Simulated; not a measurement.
Geometry optimisation, RKS PBE/def2-SVP.

input.yaml

```yaml
crystal:
  periodic: [false, false, false]
  atoms:
    - { symbol: B, position_ang: [-0.302327, 1.397303, 1.132753] }
    - { symbol: O, position_ang: [0.570323, -1.148895, 0.396841] }
    - { symbol: C, position_ang: [-0.399562, -1.842939, -0.383006] }
    - { symbol: H, position_ang: [-1.477667, 1.102495, 1.069784] }
    - { symbol: H, position_ang: [0.312985, 1.352288, 2.1758] }
    - { symbol: H, position_ang: [0.89013, -0.388517, -0.121974] }
    - { symbol: As, position_ang: [0.536839, 2.371122, -0.430619] }
    - { symbol: H, position_ang: [-1.407923, -1.773835, 0.082007] }
    - { symbol: H, position_ang: [-0.126111, -2.918776, -0.443501] }
    - { symbol: H, position_ang: [-0.477084, -1.452824, -1.421167] }
    - { symbol: H, position_ang: [1.924826, 1.717936, -0.446436] }
    - { symbol: H, position_ang: [-0.044528, 1.584642, -1.610483] }
basis:
  gaussian: { orbitals: def2-SVP }
hamiltonian:
  xc: pbe
relax:
  f_tol: 0.03
  max_steps: 50
output:
  orbitals: {}
```

Launched with:

```bash
$ dft run input.yaml --threads 2 --pin off --max-ram 3072MiB --backend cpu --events-out ev --progress --plain --runs-dir out
```

Where does it end, and by what steps?

The forces met the threshold. After 13 steps the energy has fallen by 0.740 eV; B1 moved furthest, 0.59 Å. Joined: B1–O2 (2.79 → 1.65 Å).

```
step  energy less start (eV)  largest force component (eV/Å)  accepted
   0                  0.0000                           0.279       yes
   1                 -0.1176                           0.351       yes
   2                 -0.2503                           1.070       yes
   3                 -0.4499                           1.345       yes
   4                 -0.5444                           1.719       yes
   5                 -0.6408                           0.515       yes
   6                 -0.6875                           0.340       yes
   7                 -0.7289                           0.144       yes
   8                 -0.7311                           0.250       yes
   9                 -0.7335                           0.190       yes
  10                 -0.7401                           0.071       yes
  11                 -0.7402                           0.047       yes
  12                 -0.7403                           0.033       yes
  13                 -0.7404                           0.005       yes
```

```xyz
12
Properties=species:S:1:pos:R:3
B -0.235 0.836 0.947
O 0.323 -0.682 0.597
C -0.466 -1.487 -0.310
H -1.452 0.721 0.968
H 0.285 1.094 2.023
H 1.206 -0.514 0.199
As 0.440 2.158 -0.521
H -1.426 -1.678 0.200
H 0.065 -2.441 -0.493
H -0.646 -0.943 -1.260
H 1.886 1.593 -0.581
H 0.020 1.343 -1.769
```

Run time: 39 s on 2 threads of Arm Neoverse V1, on a shared host, peak memory 0.15 GiB.
